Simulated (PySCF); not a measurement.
Species: C4H11N3Si2.
SMILES: `C[SiH](C)n1ncc([SiH3])n1`

Torsions of this conformer, `[CH3:1][SiH:2]([CH3:3])[n:4]1[n:5][cH:6][c:7]([SiH3:8])[n:9]1`: C1–Si2–N4–N5 42°.

The closed-shell ground state was solved at several levels (PySCF, density fitting, gas phase, non-relativistic). One conformer (not necessarily the lowest) at the PBE0-D3(BJ)/def2-SVP geometry, without solvent, vibrations or thermal averaging.

```csv
level,basis functions,total energy (Eh),HOMO (eV),LUMO (eV),gap (eV),dipole (D)
PBE0/def2-SVPD,276,-901.2814,-7.70,-0.59,7.11,1.58
B97-2/pcSseg-1,222,-902.1493,-7.44,-0.52,6.92,1.54
```

(1) Estimate the row for PBE0/pcSseg-1, a basis of 222 functions; the other rows only guide the guess.

(2) Over all these levels, which gives the widest orbital gap and which the narrowest?

(3) How far do the dipole and the HOMO energy spread over the levels?

Answers

(1) Total energy -901.6194 Eh, HOMO -7.69 eV, LUMO -0.46 eV, gap 7.23 eV, dipole 1.54 D.

(2) PBE0/pcSseg-1 (global hybrid, 25 % exact exchange) has the widest, 7.23 eV, and B97-2/pcSseg-1 (global hybrid, 21 % exact exchange) the narrowest, 6.92 eV. The two share the basis. From the narrowest to the widest the HOMO moves by -0.25 eV and the LUMO by +0.06 eV.

(3) The dipole runs from 1.54 to 1.58 D (mean 1.56 D) and the HOMO from -7.70 to -7.44 eV.

Wall times with 20 atoms in the input: B97-2/pcSseg-1 NMR shielding, 38 s; PBE0/pcSseg-1 NMR shielding, 41 s; TDDFT PBE0/def2-SVPD, 7.5 min. They ran on one thread of Arm Neoverse V1. Each time covers all that its run computed. The hosts were shared with other jobs.
